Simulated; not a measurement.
All-electron atom: Cn+ in [Rn] 5f14 6d(3/2: 4, 5/2: 5) 7s2 (not the ground configuration). Calculated with a radial shooting solver on a logarithmic mesh with Libxc functionals: Dirac Kohn-Sham, PBE, spin-unpolarised, spherical densities, finite nucleus; Fermi nuclear charge, rms radius 6.07 fm (estimated from 0.836 A^(1/3) + 0.57 fm).

Unscreened Slater integrals over Kohn-Sham orbitals (cm^-1). Large and small components are both included.

integral,value
"F0(6d5/2,6d5/2)",114330
"F2(6d5/2,6d5/2)",60420
"F4(6d5/2,6d5/2)",40335
"F0(6d5/2,7s1/2)",95291
"G2(6d5/2,7s1/2)",35320
"F0(6d5/2,6d3/2)",118430
"F2(6d5/2,6d3/2)",62467
"G2(6d5/2,6d3/2)",62099
"G4(6d5/2,6d3/2)",41556
"F0(6d5/2,6p3/2)",131190
"F2(6d5/2,6p3/2)",64817
"G1(6d5/2,6p3/2)",74470
"G3(6d5/2,6p3/2)",46754
"F0(7s1/2,7s1/2)",85303
"F0(7s1/2,6d3/2)",97290
"G2(7s1/2,6d3/2)",31276
"F0(7s1/2,6p3/2)",102870
"G1(7s1/2,6p3/2)",15321
"F0(6d3/2,6d3/2)",123070
"F2(6d3/2,6d3/2)",65319
"F0(6d3/2,6p3/2)",137860
"F2(6d3/2,6p3/2)",70596
"G1(6d3/2,6p3/2)",85235
"G3(6d3/2,6p3/2)",53442
"F0(6p3/2,6p3/2)",160780
"F2(6p3/2,6p3/2)",88070

Time and hardware: the calculation behind this needed 0.3 s on one thread (processor not recorded).
